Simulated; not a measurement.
All-electron atom: Np+ in [Rn] 5f3.5 6d1.5 7s1 (fractional occupations, a model configuration). Calculated with a radial shooting solver on a logarithmic mesh with Libxc functionals: Dirac Kohn-Sham, PBE, spin-unpolarised, spherical densities, finite nucleus; open shells fill j = l - 1/2 first; Fermi nuclear charge, rms radius 5.7436 fm.

Unscreened Slater integrals over Kohn-Sham orbitals (cm^-1). Large and small components are both included. Empty in this configuration: 5f7/2.

integral          value
F0(6d3/2,6d3/2)   71694
F2(6d3/2,6d3/2)   37468
F0(6d3/2,7s1/2)   59966
G2(6d3/2,7s1/2)   22118
F0(6d3/2,5f5/2)   88592
F2(6d3/2,5f5/2)   30009
G1(6d3/2,5f5/2)   19227
G3(6d3/2,5f5/2)   13925
F0(6d3/2,6p3/2)   83971
F2(6d3/2,6p3/2)   39986
G1(6d3/2,6p3/2)   45084
G3(6d3/2,6p3/2)   28037
F0(6d3/2,5f7/2)   88171
F2(6d3/2,5f7/2)   30585
G3(6d3/2,5f7/2)   14701
G5(6d3/2,5f7/2)   10885
F0(7s1/2,7s1/2)   53919
F0(7s1/2,5f5/2)   67671
G3(7s1/2,5f5/2)  4582.8
F0(7s1/2,6p3/2)   65432
G1(7s1/2,6p3/2)  7831.0
F0(7s1/2,5f7/2)   67474
G3(7s1/2,5f7/2)  4881.9
F0(5f5/2,5f5/2)  148650
F2(5f5/2,5f5/2)   72940
F4(5f5/2,5f5/2)   47226
F0(5f5/2,6p3/2)  120520
F2(5f5/2,6p3/2)   53762
G2(5f5/2,6p3/2)   36439
G4(5f5/2,6p3/2)   26702
F0(5f5/2,5f7/2)  146580
F2(5f5/2,5f7/2)   71787
F4(5f5/2,5f7/2)   46434
G2(5f5/2,5f7/2)   71708
G4(5f5/2,5f7/2)   46393
G6(5f5/2,5f7/2)   33894
F0(6p3/2,6p3/2)  107740
F2(6p3/2,6p3/2)   58849
F0(6p3/2,5f7/2)  119490
F2(6p3/2,5f7/2)   53991
G2(6p3/2,5f7/2)   37564
G4(6p3/2,5f7/2)   27369
F0(5f7/2,5f7/2)  144580
F2(5f7/2,5f7/2)   70724
F4(5f7/2,5f7/2)   45714
F6(5f7/2,5f7/2)   33384

Run time: the calculation behind this took 0.18 s of wall time on one thread (processor not recorded).
